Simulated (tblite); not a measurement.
Species: C7H7ClO2P (charge -1).
Numbering: `[CH3:1][P@@:2](=[O:3])([O-:4])[c:5]1[cH:6][cH:7][c:8]([Cl:9])[cH:10][cH:11]1` (hydrogens: H12, H13, H14 on C1; H15 on C6; H16 on C7; H17 on C10; H18 on C11)

Structure optimised with GFN2-xTB, isolated species.

Task: List the bond lengths, angles and torsions at this level.

Result: 
```tsv
bond	length (Å)	order
C1–P2	1.868	single
P2=O3, P2–O4	1.489	double/single
P2–C5	1.854	single
C5–C6, C5–C11	1.384	aromatic
C6–C7, C10–C11	1.384	aromatic
C7–C8, C8–C10	1.383	aromatic
C8–Cl9	1.743	single
C1–H12, C1–H13, C1–H14	1.087	single
C6–H15, C11–H18	1.080	single
C7–H16, C10–H17	1.081	single
```

Bonds in one row agree within 0.01 Å and their mean is given. Orders are formal, as drawn. A selection of angles:
```tsv
angle	degrees
P2–C1–H12	106.2
P2–C1–H13	111.0
H12–C1–H13	109.2
C1–P2–O3	109.7
C1–P2–C5	97.1
O3–P2–O4	119.8
O3–P2–C5	109.1
P2–C5–C6	120.3
C6–C5–C11	119.4
C5–C6–C7	120.8
C5–C6–H15	118.3
C7–C6–H15	120.9
C6–C7–C8	118.6
C6–C7–H16	121.3
C8–C7–H16	120.1
C7–C8–Cl9	119.1
C7–C8–C10	121.7
```

Torsions: C1–P2–C5–C6 90°.

C8 (aromatic C–Cl carbon) is planar (angles 121.7°, 119.1° and 119.1°, sum 360.0°, 0.00 Å off the plane of its three neighbours). The 6-membered ring C5–C6–C7–C8–C10–C11 has internal angles of 118.6° to 121.7°; it is planar, 0.00 Å rms from its mean plane, widest ring torsion 1°. P2 (phosphoryl phosphorus) is distorted tetrahedral (angles from 97.1° to 119.8°). C6 (aromatic CH carbon) is planar (angles 120.9°, 120.8° and 118.3°, sum 360.0°, 0.00 Å off the plane of its three neighbours). Of the pairs four or more bonds apart, O3···H15 is among the closest relative to their van der Waals radii: 2.67 Å, 98 % of the sum of Bondi's values. C5 (substituted aromatic carbon) is planar (angles 120.3°, 120.3° and 119.4°, sum 360.0°, 0.00 Å off the plane of its three neighbours). C7 (aromatic CH carbon) is planar (angles 121.3°, 120.1° and 118.6°, sum 360.0°, 0.00 Å off the plane of its three neighbours).

Point group: Cs (tolerance 0.08 Å). Its GFN2-xTB frequencies are all real (lowest 18 cm⁻¹).

One conformer stands for the species.

All values are computed, not measured.

Wall-clock times with 18 atoms in the input: GFN2-xTB geometry optimisation, 0.79 s; GFN2-xTB harmonic vibrations run, 1.5 s. They ran on one thread of Arm Neoverse N1. Each time covers all that its run computed. The hosts were shared with other jobs.
